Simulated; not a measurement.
The multiplicity was assumed; other spin states weren't computed.

Level of theory: B3LYP-D3(BJ)/def2-SVP. No frequencies were computed at this level.

Input:
```yaml
crystal:
  periodic: [false, false, false]
  atoms:
    - { symbol: Al, position_ang: [0.944912, 0.940598, 0.935777] }
    - { symbol: Al, position_ang: [0.935886, -0.9423, -0.943067] }
    - { symbol: Al, position_ang: [-0.943325, 0.940333, -0.937787] }
    - { symbol: Al, position_ang: [-0.937506, -0.93862, 0.945078] }
    - { symbol: O, position_ang: [2.002599, -0.001968, -0.007676] }
    - { symbol: O, position_ang: [0.001888, 2.002856, -0.002357] }
    - { symbol: O, position_ang: [0.007764, 0.002332, 2.002651] }
    - { symbol: O, position_ang: [-2.002649, 0.001869, 0.007769] }
    - { symbol: O, position_ang: [-0.001825, -2.00271, 0.002318] }
    - { symbol: O, position_ang: [-0.007842, -0.002289, -2.002707] }
basis:
  gaussian: { orbitals: def2-svp }
hamiltonian:
  xc: b3lyp
  dispersion: d3bj
relax:
  max_steps: 150
```

Output:

```
Functional definition: B3LYP
1456 factors; integrals over basis functions are off by at most 3.3e-4 eV
mean field evaluation 1: about -38635.4429 eV, gradient 1.3e2 eV
mean field evaluation 2: about -38518.7648 eV, gradient 2.6e2 eV
mean field evaluation 4: about -38665.3381 eV, gradient 2.8e1 eV
mean field evaluation 8: about -38666.7598 eV, gradient 5.2e-2 eV
mean field evaluation 16: about -38666.7502 eV, gradient 2.6e-4 eV
mean field -38666.75018759 eV, -1420.9768601294 hartree, gradient 6.9e-6 eV, S^2 0.000000; 0 other end points of the search recorded, 0 dependent functions left out
reference -38666.75047231 eV, -1420.9768705926 hartree; 50, 50 occupied and 106, 106 virtual orbitals, 1456 factors
relax step   1: F+E_penalty+E_count = -38667.57049862 eV  Δ(F+E_penalty+E_count) = +0.000e0 eV  max|allowed force component| = 1.289e0 eV/Å  Δτ_max = 0.0000 Å  (29 SCF iters, accepted)
these checks for a lower state are left out or cut short: starts, cluster_reference, orbital_swaps, neighbouring_geometries, increment
1456 factors; integrals over basis functions are off by at most 3.2e-4 eV
mean field -38666.91381587 eV, -1420.9828733579 hartree, gradient 7.4e-5 eV, S^2 0.000000; 0 other end points of the search recorded, 0 dependent functions left out
reference -38666.91410195 eV, -1420.9828838709 hartree; 50, 50 occupied and 106, 106 virtual orbitals, 1456 factors
relax step   2: F+E_penalty+E_count = -38667.72834201 eV  Δ(F+E_penalty+E_count) = -1.578e-1 eV  max|allowed force component| = 7.161e-1 eV/Å  Δτ_max = 0.0198 Å  (26 SCF iters, accepted)
these checks for a lower state are left out or cut short: starts, cluster_reference, orbital_swaps, neighbouring_geometries, increment
1456 factors; integrals over basis functions are off by at most 3.2e-4 eV
mean field -38666.98988508 eV, -1420.9856688497 hartree, gradient 5.7e-5 eV, S^2 0.000000; 0 other end points of the search recorded, 0 dependent functions left out
reference -38666.99017323 eV, -1420.9856794389 hartree; 50, 50 occupied and 106, 106 virtual orbitals, 1456 factors
relax step   3: F+E_penalty+E_count = -38667.79709195 eV  Δ(F+E_penalty+E_count) = -6.875e-2 eV  max|allowed force component| = 1.673e-2 eV/Å  Δτ_max = 0.0286 Å  (25 SCF iters, accepted)
these checks for a lower state are left out or cut short: starts, cluster_reference, orbital_swaps, neighbouring_geometries, increment
1456 factors; integrals over basis functions are off by at most 3.2e-4 eV
mean field evaluation 32: about -38666.9899 eV, gradient 7.0e-5 eV
mean field -38666.98986504 eV, -1420.9856681132 hartree, gradient 7.0e-5 eV, S^2 0.000000; 0 other end points of the search recorded, 0 dependent functions left out
reference -38666.99015311 eV, -1420.9856786996 hartree; 50, 50 occupied and 106, 106 virtual orbitals, 1456 factors
relax step   4: F+E_penalty+E_count = -38667.79714165 eV  Δ(F+E_penalty+E_count) = -4.969e-5 eV  max|allowed force component| = 2.885e-3 eV/Å  Δτ_max = 0.0008 Å  (21 SCF iters, accepted)
1456 factors; integrals over basis functions are off by at most 3.2e-4 eV
mean field -38666.98986504 eV, -1420.9856681132 hartree, gradient 7.0e-5 eV, S^2 0.000000; 1 other end points of the search recorded, 0 dependent functions left out
reference -38666.99015311 eV, -1420.9856786996 hartree; 50, 50 occupied and 106, 106 virtual orbitals, 1456 factors
Total energy: -38667.79742972 eV, -1421.0153455677 hartree
Atom 0 at     0.960210     0.955836     0.950830 Å, force    -0.002860    -0.002872    -0.002842 eV/Å
Atom 1 at     0.951019    -0.957585    -0.958258 Å, force    -0.002842     0.002842     0.002885 eV/Å
Atom 2 at    -0.958470     0.955451    -0.952992 Å, force     0.002874    -0.002882     0.002854 eV/Å
Atom 3 at    -0.952799    -0.953660     0.960419 Å, force     0.002846     0.002852    -0.002852 eV/Å
Atom 4 at     2.050222    -0.001889    -0.007968 Å, force     0.001149     0.000012    -0.000004 eV/Å
Atom 5 at     0.001878     2.050260    -0.002319 Å, force     0.000000     0.001145    -0.000008 eV/Å
Atom 6 at     0.007962     0.002322     2.050233 Å, force    -0.000005     0.000002     0.001143 eV/Å
Atom 7 at    -2.050241     0.001907     0.007968 Å, force    -0.001152     0.000018    -0.000006 eV/Å
Atom 8 at    -0.001899    -2.050240     0.002319 Å, force     0.000016    -0.001134    -0.000019 eV/Å
Atom 9 at    -0.007979    -0.002301    -2.050233 Å, force    -0.000026     0.000018    -0.001150 eV/Å
Dipole moment:    -0.000001     0.000005    -0.000003 e Å
```

Cost: about 70 core-seconds (a rough figure).
